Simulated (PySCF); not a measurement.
F2GeH2S2, SMILES [F][Ge]([SH])([SH])[F]. Heavy atoms are numbered as in [F:1][Ge:2]([F:3])([SH:4])[SH:5]. Hydrogens are named by the atom that carries them.

Geometry optimised at ωB97X-D3(BJ)/def2-SVP. The structure was generated by enumeration, and PubChem lists no compound with its InChIKey, so it may never have been made. The values are those of a single conformer.

Method: PySCF with PBE/def2-TZVP.

ESP charges are fitted to the potential on shells at 1.4 to 2.0 van der Waals radii. Atomic charges (e), one atom of each kind:

| atom | ESP fit | Mulliken | Löwdin | meta-Löwdin | IAO |
|---|---|---|---|---|---|
| F1 | -0.17 | -0.31 | … | -0.47 | -0.49 |
| Ge2 | 0.30 | 0.83 | … | 1.16 | 1.22 |
| S4 (SH) | -0.14 | -0.29 | … | -0.24 | -0.25 |
| H on S4 | 0.15 | 0.18 | … | 0.13 | 0.12 |

**Question.** Some entries are withheld; supply them. (An estimate is asked for; the answer gives what the named calculation found.)

**Answer.** 
- F1, Löwdin: -0.10
- Ge2, Löwdin: -0.20
- S4 (SH), Löwdin: 0.13
- H on S4, Löwdin: 0.07
